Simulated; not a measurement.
`BCN(B)C` + `BN` → `BNB` + `BN(C)C`  (ligand exchange at a B–C bond)

Isolated molecules relaxed with PBE0-D4/def2-TZVP; ΔE leaves out vibrations. CBS: MP2 limit from def2 TZ/QZ plus the TZ coupled-cluster correction, frozen cores. This one scheme is used for every species. Each species was taken in one conformer, which may not be the lowest.

```csv
species,CCSD(T)/CBS(def2) energy (Eh)
`BCN(B)C`,-185.80624
`BN`,-81.93499
`BNB`,-107.34560
`BN(C)C`,-160.43703
```

(1) Work out ΔE.

Largest T1 diagnostic among the species: 0.013.

## Answers

(1) ΔE = (-107.34560) + (-160.43703) − (-185.80624) − (-81.93499) = -0.04140 Eh = -26.0 kcal/mol.

From PBE to PBE0 (25 % exact exchange), in def2-TZVPP and without D4, ΔE moves by −0.8 kcal/mol. In def2-TZVPP, CCSD(T) changes the Hartree–Fock value by +2.9 kcal/mol (the triples alone add +0.2 kcal/mol) and MP2 changes it by +2.4 kcal/mol.

Wall-clock times of runs on species here: CCSD(T)/def2-TZVPP single point (4 runs), 2.1 s to 3.8 min each. They ran on 2 to 4 threads of Arm Neoverse V2 (where recorded). Some shared hosts; development build.
